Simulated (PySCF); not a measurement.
selenium hexafluoride (F6Se), singlet, at a GFN2-xTB geometry. Base run: TPSS/6-31G (PySCF).

PySCF was given this input:
```python
from pyscf import gto, scf, dft

mol = gto.M(
    atom='''
F     0.97227429   -1.31989934   -0.49748921
Se   -0.00000000    0.00000000    0.00000000
F     1.22973411    1.08914258   -0.48628133
F    -1.22973411   -1.08914258    0.48628133
F    -0.69092966    0.08112488   -1.56556125
F     0.69092966   -0.08112488    1.56556125
F    -0.97227429    1.31989934    0.49748921
''',
    basis='6-31g',
    verbose=4,
)

mf = dft.RKS(mol)
mf.xc = 'tpss'
mf.kernel()
mf.analyze()
```

Variants of this job, named by their change:

| change | ΔE vs base (eV) | <S^2> | SCF cycles | outcome |
|---|---|---|---|---|
| base | 0.00 | 0.000 | 9 | converged |
| charge = 0; multiplicity = 5 | - | - | 25 | not converged |
| charge = 0; multiplicity = 5; reference = restricted open-shell | - | - | 50 | not converged |
| charge = 0; multiplicity = 3 | 4.67 | 2.002 | 32 | converged |
| charge = 1; multiplicity = 2 | - | - | 28 | not converged |
| charge = -1; multiplicity = 2 | -2.26 | 0.751 | 10 | converged |
| charge = 1; multiplicity = 4 | 18.77 | 3.754 | 27 | converged |
| charge = -1; multiplicity = 2; reference = restricted open-shell | -2.25 | 0.750 | 8 | converged |
| charge = 2; multiplicity = 1 | - | - | 50 | not converged |
| reference = unrestricted | 0.00 | 0.000 | 9 | converged |

Open shells are given as the SCF converged; they aren't shown to be the lowest states, and a large step between rows can be another state.

All states are at the same geometry, so the differences are vertical. Another spin state of an ion may lie lower. Anions depend strongly on diffuse functions, and one that lies above the neutral species isn't bound at this level. A row whose <S^2> is well above S(S+1) is a mixture of spin states.
